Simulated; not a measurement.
Relaxation of PH4 (start shape: square pyramidal cap; pre-relaxed with frozen-core CCSD(T)/6-31G). Method: frozen-core full CI/6-31G, unrestricted.

Input:
```yaml
crystal:
  periodic: [false, false, false]
  atoms:
    - { symbol: P, position_ang: [0.0, 0.0, 0.565681] }
    - { symbol: H, position_ang: [1.393152, 0.0, -0.141422] }
    - { symbol: H, position_ang: [0.0, 1.393156, -0.141418] }
    - { symbol: H, position_ang: [-1.393152, 0.0, -0.141422] }
    - { symbol: H, position_ang: [0.0, -1.393156, -0.141418] }
basis:
  gaussian: { orbitals: "6-31G" }
correlation:
  method: fci
scf:
  omitted_lower_state_checks: [cluster_reference, increment]
magnetization:
  spin_polarized: true
  initial_magnetization: 1
relax:
  f_tol: 0.004
  max_steps: 150
  escape_saddle: false
```

Output:

```
[...]
these checks for a lower state are left out or cut short: cluster_reference, increment
integrals: 0.00 GiB planned
476 factors; integrals over basis functions are off by at most 3.1e-8 eV
mean field: 0.06 GiB planned
mean field evaluation 1: about -9327.8337 eV, gradient 7.0e0 eV
mean field evaluation 2: about -9327.8348 eV, gradient 6.9e0 eV
mean field evaluation 4: about -9328.5412 eV, gradient 1.6e0 eV
mean field evaluation 8: about -9328.6198 eV, gradient 9.7e-3 eV
mean field -9328.61978800 eV, -342.8204540432 hartree, gradient 2.3e-6 eV, S^2 0.876338; 0 other end points of the search recorded, 0 dependent functions left out
mean field evaluation 16: about -9328.1258 eV, gradient 1.1e0 eV
5 core orbitals not correlated
reference -9328.12578203 eV, -342.8022996588 hartree; 5, 4 occupied and 11, 12 virtual orbitals, 476 factors
configuration interaction: 1.22 GiB planned
state -9331.48709027 eV, -342.9258254581 hartree
the calculation of the forces begins
relax step   1: F+E_penalty+E_count = -9331.48709027 eV  Δ(F+E_penalty+E_count) = +0.000e0 eV  max|allowed force component| = 3.266e-2 eV/Å  Δτ_max = 0.0000 Å  (37 SCF iters, accepted)
these checks for a lower state are left out or cut short: starts, cluster_reference, orbital_swaps, neighbouring_geometries, increment
integrals: 0.00 GiB planned
476 factors; integrals over basis functions are off by at most 3.1e-8 eV
mean field: 0.06 GiB planned
mean field -9328.61827270 eV, -342.8203983572 hartree, gradient 3.0e-6 eV, S^2 0.877125; 0 other end points of the search recorded, 0 dependent functions left out
mean field evaluation 32: about -9328.1228 eV, gradient 1.1e0 eV
5 core orbitals not correlated
reference -9328.12276891 eV, -342.8021889286 hartree; 5, 4 occupied and 11, 12 virtual orbitals, 476 factors
configuration interaction: 1.22 GiB planned
state -9331.48715205 eV, -342.9258277288 hartree
the calculation of the forces begins
relax step   2: F+E_penalty+E_count = -9331.48715205 eV  Δ(F+E_penalty+E_count) = -6.179e-5 eV  max|allowed force component| = 2.130e-2 eV/Å  Δτ_max = 0.0013 Å  (31 SCF iters, accepted)
these checks for a lower state are left out or cut short: starts, cluster_reference, orbital_swaps, neighbouring_geometries, increment
integrals: 0.00 GiB planned
476 factors; integrals over basis functions are off by at most 3.1e-8 eV
mean field: 0.06 GiB planned
mean field -9328.61725425 eV, -342.8203609296 hartree, gradient 3.0e-6 eV, S^2 0.877614; 0 other end points of the search recorded, 0 dependent functions left out
5 core orbitals not correlated
reference -9328.12083909 eV, -342.8021180091 hartree; 5, 4 occupied and 11, 12 virtual orbitals, 476 factors
configuration interaction: 1.22 GiB planned
state -9331.48716875 eV, -342.9258283422 hartree
the calculation of the forces begins
relax step   3: F+E_penalty+E_count = -9331.48716875 eV  Δ(F+E_penalty+E_count) = -1.669e-5 eV  max|allowed force component| = 1.945e-3 eV/Å  Δτ_max = 0.0010 Å  (32 SCF iters, accepted)
these checks for a lower state are left out or cut short: cluster_reference, increment
integrals: 0.00 GiB planned
476 factors; integrals over basis functions are off by at most 3.1e-8 eV
mean field: 0.06 GiB planned
mean field evaluation 64: about -9328.5379 eV, gradient 1.6e0 eV
mean field -9328.61725425 eV, -342.8203609296 hartree, gradient 3.0e-6 eV, S^2 0.877614; 1 other end points of the search recorded, 0 dependent functions left out
5 core orbitals not correlated
reference -9328.12083909 eV, -342.8021180091 hartree; 5, 4 occupied and 11, 12 virtual orbitals, 476 factors
configuration interaction: 1.22 GiB planned
state -9331.48716875 eV, -342.9258283422 hartree
the calculation of the forces begins
Total energy: -9331.48716875 eV, -342.9258283422 hartree
Atom 0 at    -0.000000    -0.000000     0.566632 Å, force     0.000000    -0.000000     0.001945 eV/Å
Atom 1 at     1.394679     0.000000    -0.141686 Å, force    -0.000156     0.000000    -0.000550 eV/Å
Atom 2 at     0.000000     1.394721    -0.141630 Å, force     0.000000     0.000222    -0.000422 eV/Å
Atom 3 at    -1.394679     0.000000    -0.141686 Å, force     0.000156     0.000000    -0.000550 eV/Å
Atom 4 at     0.000000    -1.394721    -0.141630 Å, force     0.000000    -0.000222    -0.000422 eV/Å
Dipole moment:    -0.000000    -0.000000    -0.245474 e Å
Checks for a lower state left out: cluster_reference, increment
```

Vibrations at the relaxed geometry, end of the output:

```
configuration interaction: 2.37 GiB planned
state -9331.48716510 eV, -342.9258282082 hartree
the calculation of the forces begins
WARN: phonons: modes at or below zero, which the zero-point energy, F, S and C_V leave out: 1, the lowest at -1244.46 cm⁻¹ …
Total energy: -9331.48716875 eV, -342.9258283422 hartree
Atom 0 at     0.000000     0.000000     0.566632 Å, force     0.000000    -0.000000     0.001944 eV/Å
Atom 1 at     1.394679     0.000000    -0.141686 Å, force    -0.000156     0.000000    -0.000550 eV/Å
Atom 2 at     0.000000     1.394721    -0.141630 Å, force     0.000000     0.000222    -0.000422 eV/Å
Atom 3 at    -1.394679     0.000000    -0.141686 Å, force     0.000156    -0.000000    -0.000550 eV/Å
Atom 4 at     0.000000    -1.394721    -0.141630 Å, force     0.000000    -0.000222    -0.000422 eV/Å
Dipole moment:    -0.000000     0.000000    -0.245474 e Å
Vibrations: -1244.46 288.33 288.71 922.41 1217.78 1238.84 1463.69 1463.78 1730.61 cm⁻¹, zero-point energy 0.534009 eV
Checks for a lower state left out: cluster_reference, increment
```

Outcome: the intended bonds are there, in a shape that is square pyramidal with the centre at the apex; first-order saddle, 1244i cm⁻¹. Full CI is exact only within this basis and frozen core, and gives the lowest state of the symmetry of its starting determinant. The symmetry of the start probably held the run here. Following the imaginary modes down leads 35.4 kcal/mol lower, to a shallow minimum of a very loose contact (lowest mode 27 cm⁻¹) (separated H3P + H (closest contact H···H 3.8 Å), P.[H]; Cs). At that end: Which piece holds the spin is not read from the run. At that end: Distances between the pieces and their soft modes are only loosely converged. Bonds are judged by distance (1.2 times the sum of covalent radii, 1.32 for bridging hydrogen, 1.5 where pieces are held stiffly; atoms across a flat four-ring of two O, N, S or halogen bridges, and doubly bridged s-block atoms, are not joined).
